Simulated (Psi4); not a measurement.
H4AlBO4 (SMILES O[B](O)[Al]([OH])[OH]), singlet, at a GFN2-xTB geometry (such geometries of metal compounds can be far from the true shape).

The Psi4 input:
```
memory 2 GB

molecule mol {
0 1
  B     1.188162    0.020074   -0.068310
  O     1.831872   -1.117972   -0.406247
  O     1.827668    1.179798    0.195854
  Al   -0.862878   -0.014578    0.049608
  O    -1.599771    1.404343    0.466884
  O    -1.594533   -1.458310   -0.283237
  H     2.792528   -1.106384   -0.462693
  H     2.788307    1.200670    0.141840
  H    -2.017184    2.219297    0.706184
  H    -2.008938   -2.287317   -0.474715
}

set basis def2-sv(p)
set reference rhf

energy('scf')
print_variables()
```

### Question
What does this run give for the dipole moment, nuclear repulsion energy, total energy, number of basis functions?

### Answer

The dipole moment is 1.94 D and the nuclear repulsion energy is 270.5190 Eh. The total energy comes out as -568.2036 Eh and the number of basis functions is 96.
